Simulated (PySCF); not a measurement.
A geometry optimisation on ReOMe4 (`[CH3][Re]([CH3])([CH3])([CH3])=[O]`) [radical].

Computed with PBE0-D3(BJ)/def2-SVP geometry optimisation, gas phase, def2 core potentials past Kr (PySCF 2.14.0). Start geometry: GFN2-xTB. The input is one job of a driver script: a line of settings, then coordinates in Å.

Input:
```
{"job": {"xc": "PBE0", "basis": "def2-SVP", "d3": "d3bj", "grid": 1, "maxiter": 40, "kind": "geom"}, "charge": 0, "multiplicity": 2}
Re     0.003890    -0.001750     0.731940
O      0.006490     0.003420     2.424110
C      2.018810    -0.004380    -0.094170
H      2.614390     0.791320     0.357320
H      2.012000     0.160790    -1.176990
H      2.541870    -0.942730     0.095500
C      0.004920     2.017060    -0.087030
H     -0.153740     2.013460    -1.170540
H      0.942550     2.538450     0.110200
H     -0.793390     2.610460     0.362640
C     -2.017950     0.005890    -0.080480
H     -2.536220     0.946880     0.107760
H     -2.612290    -0.785390     0.380490
H     -2.019020    -0.165180    -1.162060
C     -0.007350    -2.018950    -0.089980
H     -0.942550    -2.542300     0.114290
H      0.795040    -2.612760     0.351830
H      0.142550    -2.014300    -1.174820
```

Q: What does the run print?

A: 
```
step   0  E = -312.70120909  max force = 0.018734
step   1  E = -312.70451977  max force = 0.025239
step   2  E = -312.70729745  max force = 0.003930
step   3  E = -312.70735591  max force = 0.000521
step   4  E = -312.70736326  max force = 0.000689
step   5  E = -312.70736478  max force = 0.000253
optimisation converged
```

Energies in Eh; «max force» is the largest Cartesian gradient component in Eh/bohr.

Q: How much energy does the optimisation release, in kJ/mol?

A: E(step 0) − E(last step) = 0.006156 Eh, which is 16.2 kJ/mol.

Q: Give the first gradient maximum in eV/Å.

A: With 1 Eh/bohr = 51.422 eV/Å, 0.963 eV/Å.

Summary of the converged run: final energy -312.70736 Eh after 5 steps; dipole 2.23 D.

Q: Where do the atoms end?

A: 0.075 Å rms from the input after alignment:
```
atom  x, y, z in Å
Re1    0.0028   -0.0001    0.7374
O2     0.0079   -0.0009    2.4195
C3     1.9540   -0.0119   -0.0908
H4     2.5401    0.8058    0.3578
H5     1.9112    0.1577   -1.1789
H6     2.4696   -0.9663    0.0941
C7     0.0124    1.9537   -0.0842
H8    -0.1546    1.9132   -1.1729
H9     0.9660    2.4698    0.1039
H10   -0.8068    2.5380    0.3638
C11   -1.9541    0.0121   -0.0772
H12   -2.4673    0.9677    0.1076
H13   -2.5372   -0.8031    0.3798
H14   -1.9204   -0.1627   -1.1648
C15   -0.0132   -1.9533   -0.0856
H16   -0.9651   -2.4694    0.1103
H17    0.8097   -2.5376    0.3557
H18    0.1449   -1.9127   -1.1755
```

Q: Estimate the wall time. Hardware: x86-64 server, one thread, no GPU (shared host).

A: About 3.8 min.
Labels such as C1 count atoms from 1, the log's own numbers from 0.

Neither the SCF state along the optimisation nor the shape of the open-shell metal species was proved the lowest: other solutions of the same spin, or a structure of lower symmetry, can lie below.

The PBE0-D3(BJ)/def2-SVP geometry optimisation behind this (18 atoms in its input) took 3.8 min on one thread (processor not recorded).
